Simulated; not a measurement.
Polarisabilities and homonuclear dispersion coefficients (atomic units). Calculated with a radial shooting solver on a logarithmic mesh with Libxc functionals: non-relativistic Kohn-Sham, LDA (Slater exchange, Perdew-Wang correlation), spin-unpolarised, spherical densities, point nucleus. Response by self-consistent Sternheimer equations with the Hartree and adiabatic LDA kernel. For heavy and open-shell atoms this level of theory can miss by tens of per cent. "Uncoupled" leaves out the induced potential. Quadrupole and octupole values are given only where no p, d or f shell is open. The Sternheimer factor gamma scales a distant field gradient at the nucleus by 1 - gamma.

species      configuration  alpha1 (bohr^3)  alpha1, uncoupled  alpha2 (bohr^5)  alpha3 (bohr^7)     C6     C8  Sternheimer gamma  recommended alpha1
F             [He] 2s2 2p5            4.202              4.892                -                -  11.37      -                  -       3.74 +/- 0.08
Sb2+     [Kr] 4d10 5s2 5p1            16.58              30.11                -                -  104.2      -                  -                   -
Hf2+         [Xe] 4f14 5d2            13.28              18.86                -                -  71.82      -                  -                   -
Sr3+     [Ar] 3d10 4s2 4p5            4.591              7.364                -                -  19.13      -                  -                   -
Rf3+         [Rn] 5f14 7s1            31.66              48.94            85.62             2040  200.3   4353              -96.5                   -
H                      1s1            7.542              7.576            39.67            510.3  13.46  391.6              0.401   4.50711 +/- 3e-05

Recommended values: Schwerdtfeger and Nagle, table of static dipole polarisabilities (2023 update), measured or computed.

Beside tabulated values, note that relativity, absent from the non-relativistic runs, is large for the heavy elements, and spin-unpolarised runs miss the spin-polarisation part of the exchange energy of open shells.

Cost: 6 timed runs behind this took 0.04 to 0.95 s of wall time each (median 0.42 s), on one thread (processor not recorded).
